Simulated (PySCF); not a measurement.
AlF2H3OS, neutral, multiplicity 1.

```xyz
8

Al     0.4993     0.3509    -0.2242
F      0.0670     1.7324     0.6096
F      1.9529    -0.3328     0.2147
O     -0.1006     0.1291    -1.8098
H      0.4109     0.2572    -2.6093
S     -1.2795    -1.0895     0.7392
H     -1.9331    -0.0121     1.2319
H     -1.8723    -1.0046    -0.4763
```

Coordinates come from a PBE0-D3(BJ)/def2-SVP optimisation. The structure was generated by enumeration; whether it is a known compound was not checked. Other conformers were not sampled.

These are PySCF with PBE/pcSseg-1 values and carry that method's errors. Non-relativistic, no solvent.

Computed absolute GIAO shielding of each atom: isotropic value and principal components (ppm):
```json
[
 {"atom": "Al1", "σ(iso)": "485.3", "σ11": "418.7", "σ22": "506.9", "σ33": "530.3", "span": "111.6"},
 {"atom": "F2", "σ(iso)": "330.0", "σ11": "269.4", "σ22": "299.4", "σ33": "421.2", "span": "151.9"},
 {"atom": "F3", "σ(iso)": "343.3", "σ11": "298.2", "σ22": "306.8", "σ33": "424.9", "span": "126.7"},
 {"atom": "O4", "σ(iso)": "305.9", "σ11": "272.6", "σ22": "300.2", "σ33": "344.9", "span": "72.4"},
 {"atom": "H5", "σ(iso)": "30.4", "σ11": "22.3", "σ22": "23.4", "σ33": "45.4", "span": "23.1"},
 {"atom": "S6", "σ(iso)": "664.6", "σ11": "561.0", "σ22": "645.5", "σ33": "787.3", "span": "226.3"},
 {"atom": "H7", "σ(iso)": "28.6", "σ11": "22.6", "σ22": "24.9", "σ33": "38.2", "span": "15.7"},
 {"atom": "H8", "σ(iso)": "27.8", "σ11": "20.8", "σ22": "25.4", "σ33": "37.3", "span": "16.5"}
]
```
